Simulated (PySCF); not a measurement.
C3H9InO2, singlet, geometry from GFN2-xTB (such geometries of metal compounds can be far from the true shape) (core potentials on In).

Here is a job for PySCF.
```python
from pyscf import gto, scf, dft

mol = gto.Mole()
mol.atom = '''
    In    0.065748    0.068148    0.491606
    O    -0.486269   -1.277157    1.841856
    H    -0.464729   -0.968182    2.746338
    O     0.384345    1.841651    1.321910
    H     0.289478    1.867541    2.272774
    C     0.332698   -0.343103   -1.730919
    C    -0.070668    0.895158   -2.498486
    C    -0.456035   -1.580223   -2.092799
    H     1.404113   -0.523892   -1.828371
    H     0.164712    0.768234   -3.557486
    H    -1.140953    1.080629   -2.404688
    H     0.465680    1.768448   -2.127892
    H    -0.177262   -2.416677   -1.452330
    H    -0.256962   -1.856979   -3.130502
    H    -1.526326   -1.405321   -1.983425
'''
mol.basis = 'def2-svpd'
mol.ecp = {'In': 'def2-svpd'}
mol.charge = 0
mol.spin = 0
mol.verbose = 4
mol.max_memory = 1800
mol.build()

mf = dft.RKS(mol)
mf.xc = 'pbe'
mf = mf.density_fit(auxbasis='def2-universal-jkfit')
mf.kernel()
```

Q: Predict the Mulliken (on the basis functions themselves) charges in atom order from DF-PBE/def2-SVPD (PySCF).

A: In1 0.99, O2 -0.70, H3 0.16, O4 -0.69, H5 0.15, C6 -0.99, C7 0.61, C8 0.65, H9 -0.06, H10 0.06, H11 -0.02, H12 -0.09, H13 -0.10, H14 0.06, H15 -0.02. The diffuse functions in this basis distort Mulliken charges: the clearly positive methyl carbons (C7, C8) are an artefact of the partitioning, not real electron loss.

Q: Give the HOMO-LUMO gap at the level DF-PBE/def2-SVPD.

A: 4.26 eV

Q: What dipole moment does DF-PBE/def2-SVPD give?

A: 1.27 D

Q: Predict the HOMO energy from DF-PBE/def2-SVPD.

A: -6.39 eV

Q: Give the number of basis functions at the level DF-PBE/def2-SVPD.

A: 210
